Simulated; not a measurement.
`C=[C](C)[AlH][CH3]` + `BN` → `BNC(=C)C` + `[CH3][AlH2]`  (substitution at a C–Al bond)

Program: an electronic-structure code. Geometries: PBE0-D4/def2-TZVP. ΔE: electronic, gas phase. CCSD(T)/CBS adds triple-zeta CCSD(T) − MP2 to the extrapolated MP2 energy (def2 sets, frozen cores). This one scheme is used for every species. DFT in def2-TZVPP. Each species was taken in one conformer, which may not be the lowest.

`C=[C](C)[AlH][CH3]`:

Cartesian coordinates in Å:
```
C 1.472 0.328 -1.616
C 0.811 0.056 -0.486
C 1.548 -0.390 0.743
Al -1.126 0.285 -0.578
C -2.264 -0.053 0.973
H 2.558 0.238 -1.693
H 0.961 0.653 -2.519
H 1.376 0.295 1.579
H 1.200 -1.371 1.081
H 2.628 -0.453 0.576
H -1.712 0.768 -1.977
H -3.331 -0.020 0.740
H -2.076 0.692 1.755
H -2.046 -1.028 1.422
```

`BN`:

```xyz
6

B    -0.356    0.129    0.568
N     0.366   -0.132   -0.585
H    -0.733   -0.789    1.238
H    -0.584    1.266    0.865
H     0.713    0.589   -1.193
H     0.593   -1.062   -0.894
```

`BNC(=C)C`:

Z-matrix (Å, degrees):
```
C
C 1 1.490
H 1 1.093 2 111.1
H 1 1.089 2 110.0 3 120.6
H 1 1.093 2 111.1 3 -118.8
N 2 1.401 1 116.6 3 59.2
C 2 1.334 1 122.8 3 -120.8
B 6 1.395 2 129.9 1 0.1
H 6 1.010 2 112.3 1 -179.9
H 7 1.081 2 120.8 1 0.0
H 7 1.085 2 121.6 1 -180.0
H 8 1.196 6 117.4 2 -180.0
H 8 1.193 6 120.6 2 -0.0
```

`[CH3][AlH2]`:

Cartesian coordinates in Å:
```
C 0.587 -0.662 0.136
Al -0.668 0.798 -0.176
H 1.451 -0.354 0.729
H 0.088 -1.461 0.699
H 0.945 -1.112 -0.793
H -0.799 1.991 0.867
H -1.603 0.801 -1.463
```

Problem. Is it downhill or uphill in electronic energy at CCSD(T)/CBS, and by how much? (Estimate.)

Solution. Computed: Uphill: ΔE = +39.5 kJ/mol.

Problem. What do these levels give: PBE0-D4, ωB97X-V, B2PLYP, PBE, HF/def2-TZVPP, MP2/def2-TZVPP, SCS-MP2/def2-TZVPP, CCSD(T)/def2-TZVPP, MP2/def2-QZVPP, SCS-MP2/def2-QZVPP, HF/CBS(def2), CCSD/CBS(def2)? (Best estimate.)

Solution. The calculation gave: PBE0-D4 33.6, ωB97X-V 34.8, B2PLYP 38.3, PBE 33.9, HF/def2-TZVPP 35.8, MP2/def2-TZVPP 40.6, SCS-MP2/def2-TZVPP 39.4, CCSD(T)/def2-TZVPP 38.9, MP2/def2-QZVPP 40.9, SCS-MP2/def2-QZVPP 40.0, HF/CBS(def2) 35.7, CCSD/CBS(def2) 39.5 kJ/mol.

Largest T1 diagnostic among the species: 0.013.

In def2-TZVPP, CCSD(T) changes the Hartree–Fock value by +3.1 kJ/mol (the triples alone add +0.0 kJ/mol) and MP2 changes it by +4.8 kJ/mol.

Wall times of runs on species here (6 to 14 atoms): PBE0-D4/def2-TZVPP single point (4 runs), 0.65 to 2.6 s each on 2 to 4 threads; wB97X-V/def2-TZVPP single point (4 runs), 1.8 to 7.5 s each on 2 to 4 threads; PBE0-D4/def2-TZVP relaxation (4 runs), 3.3 to 35 s each on 2 to 4 threads; MP2/def2-QZVPP single point (2 runs), 24 to 27 s each on 4 threads; CCSD(T)/def2-TZVPP single point (4 runs), 2.1 s to 2.8 min each on 2 to 4 threads; CCSD(T)/def2-QZVPP single point (2 runs), 18 s to 6.2 min each on 2 threads. The processor was Arm Neoverse V2 (where recorded). Some hosts were shared, so the times are rough. The program was a development build.
